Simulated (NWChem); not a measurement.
Species: C₅H₅In, singlet; SMILES of its parts [In+].c1cc[cH-]c1

```xyz
11

In     0.0000     0.0000     0.9850
C     -1.2070     0.0000    -1.3743
C     -0.3730    -1.1479    -1.3743
C      0.9765    -0.7095    -1.3743
C      0.9765     0.7095    -1.3743
C     -0.3730     1.1479    -1.3743
H     -2.2968     0.0000    -1.4077
H     -0.7097    -2.1843    -1.4077
H      1.8581    -1.3500    -1.4077
H      1.8581     1.3500    -1.4077
H     -0.7097     2.1843    -1.4077
```
Atoms are numbered in this order, from 1.

Computed with NWChem. Low-valent species are run as closed-shell singlets; no triplet was tried in these runs. Coordinates come from a PBE0/def2-SVP optimisation. No frequency run checked for a minimum. def2 effective core potentials on In; no spin-orbit coupling. B3LYP is NWChem's, with the RPA form of VWN correlation.

For level CAM-B3LYP/def2-SVP:

```
Property                     Value
---------------------------  -----
highest occupied level (eV)  -7.66
orbital gap (eV)              7.92
dipole (D)                    1.14
```

Question: What are these values for level B3LYP/def2-SVP?

Answer: The highest occupied level (eV) comes out as -6.27 and the orbital gap (eV) is 5.52. The dipole (D) comes out as 1.00.
